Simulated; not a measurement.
Os XLVII, configuration [Ar] 3d10 4s2.

All-electron calculation, scalar-relativistic Kohn-Sham, B86b exchange with PBE correlation, spin-polarised, spherical densities, finite nucleus; Fermi nuclear charge, rms radius 5.4126 fm. Program: a radial shooting solver on a logarithmic mesh with Libxc functionals.

Energy parts (eV):
| part | energy |
|---|---|
| total | -429241.13 |
| kinetic | 479543.82 |
| electron-nucleus | -983659.82 |
| Hartree | 81682.83 |
| exchange-correlation | -6807.96 |

Orbitals (lengths in bohr, moments of r in powers of bohr; r(90%) holds 90 % of the orbital's charge):
orbital  occ.  eigenvalue (eV)  r(90%)       <r^4>  <1/r>
1s          2        -76214.67  0.0323   5.120e-07  90.43
2s          2        -15184.36   0.116  0.00007554  21.21
2p          6        -13530.76   0.109  0.00005986  19.09
3s          2        -5201.593   0.278    0.002550  8.007
3p          6        -4712.920   0.283    0.002693  7.381
3d         10        -4186.850   0.264    0.001983  6.966
4s          2        -2538.551   0.533     0.03545  3.945

The highest occupied level is 4s at -2538.6 eV. The density falls to 0.001 e/bohr^3 at r = 0.89 bohr. For comparison, the ionisation energy in NIST's Atomic Spectra Database is 2552 eV (theoretical). In exact Kohn-Sham theory the highest level is minus the ionisation energy, but local and semilocal functionals leave it too shallow, through self-interaction and a potential that decays too fast; potentials with the right tail come closer. The electron density at the nucleus is 1.795e+06 e/bohr^3 (large components only).

The run behind this needed 0.15 s of wall time on one thread (processor not recorded).
